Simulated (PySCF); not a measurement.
A PySCF script (with the pyscf-properties extension) for the NMR shieldings of `InChI=1S/GeH12N2Si3/c2-1(4)6(3)5/h1,6H,2-3H2,4-5H3/t1-,6+/m1/s1`, on a GFN2-xTB geometry:

```python
import basis_set_exchange as bse
import numpy as np
from pyscf import gto, dft
from pyscf.prop import nmr

atoms = """
N    -0.974099    2.183243   -0.170225
Si   -0.997525    0.522544    0.322198
Si   -3.045866   -0.341798   -0.338685
Ge    0.895461   -0.453112   -0.698662
N     1.015665   -2.073165    0.176789
Si    3.099133    0.374327   -0.700515
H    -1.727019    2.787044    0.118135
H    -0.106066    2.694375   -0.132045
H    -0.824763    0.374954    1.790866
H    -3.268307   -0.304767   -1.787602
H    -3.173112   -1.751425    0.053006
H    -4.194066    0.349243    0.260581
H     0.548498   -0.779454   -2.188050
H     1.758560   -2.693538   -0.113409
H     0.171356   -2.625163    0.236334
H     4.108335   -0.669853   -0.906307
H     3.284241    1.367965   -1.762637
H     3.420816    1.044899    0.563814
"""
names = dict.fromkeys(["N", "Si", "Ge", "H"], "pcSseg-1")
basis = {el: gto.basis.parse(bse.get_basis(n, elements=[el], fmt="nwchem")) for el, n in names.items()}
mol = gto.M(atom=atoms, basis=basis, charge=0, verbose=0)
mf = dft.RKS(mol, xc="PBE0")
mf.grids.level = 2
mf.grids.alignment = dft.numint.BLKSIZE   # the property module wants whole blocks of grid points
mf.conv_tol = 1e-9
mf.kernel()

calc = nmr.RKS(mf)   # GIAO
C = mf.mo_coeff
Co = C[:, mf.mo_occ > 0]
resp = mf.gen_response(singlet=True, hermi=2)
def vind(x):   # induced exchange potential for any number of trial vectors
    d = np.einsum("pi,xij,qj->xpq", C, 2 * x.reshape(-1, C.shape[1], Co.shape[1]), Co, optimize=True)
    return np.einsum("xpq,pi,qj->xij", resp(d - d.transpose(0, 2, 1)), C, Co, optimize=True).ravel()
mo1, _ = nmr.rhf.solve_mo1(calc, with_cphf=vind)
sigma = calc.kernel(mo1)
for i, s in enumerate(sigma):   # ppm
    w = np.linalg.eigvalsh((s + s.T) / 2)
    print("%2d %-2s iso %8.1f  s11 %8.1f  s22 %8.1f  s33 %8.1f" % (i, mol.atom_pure_symbol(i), w.mean(), *w))
```

Task: What does it print?

Result: 
```
 0 N  iso    267.9  s11    224.0  s22    264.9  s33    314.8
 1 Si iso    383.3  s11    343.5  s22    350.8  s33    455.6
 2 Si iso    464.4  s11    444.3  s22    465.4  s33    483.5
 3 Ge iso   1492.3  s11   1359.1  s22   1441.5  s33   1676.4
 4 N  iso    276.6  s11    230.5  s22    267.3  s33    331.8
 5 Si iso    455.7  s11    433.4  s22    452.7  s33    480.9
 6 H  iso     32.0  s11     23.1  s22     28.5  s33     44.5
 7 H  iso     31.8  s11     22.3  s22     30.4  s33     42.8
 8 H  iso     26.0  s11     22.9  s22     24.4  s33     30.5
 9 H  iso     28.1  s11     24.6  s22     26.3  s33     33.5
10 H  iso     28.3  s11     24.6  s22     26.8  s33     33.5
11 H  iso     28.1  s11     24.6  s22     25.7  s33     34.0
12 H  iso     26.0  s11     20.3  s22     21.0  s33     36.9
13 H  iso     32.6  s11     22.9  s22     29.2  s33     45.6
14 H  iso     32.6  s11     22.4  s22     30.2  s33     45.2
15 H  iso     28.0  s11     24.1  s22     26.0  s33     34.0
16 H  iso     28.1  s11     24.3  s22     25.7  s33     34.2
17 H  iso     28.0  s11     23.8  s22     26.1  s33     33.9
```

These numbers come from an equivalent density-fitted implementation of the same equations, which agrees with the script to about 0.01 ppm for H and up to a few tenths of a ppm for heavy atoms, so last digits may differ.

Relativistic effects, spin–orbit coupling among them, are left out; they matter for Ge and for the light atoms bonded to it.

Size and cost of the density-fitted run: 207 basis functions, 73 s wall time on 1 thread of an Arm Neoverse N1, shared host; peak memory 1.1 GiB.
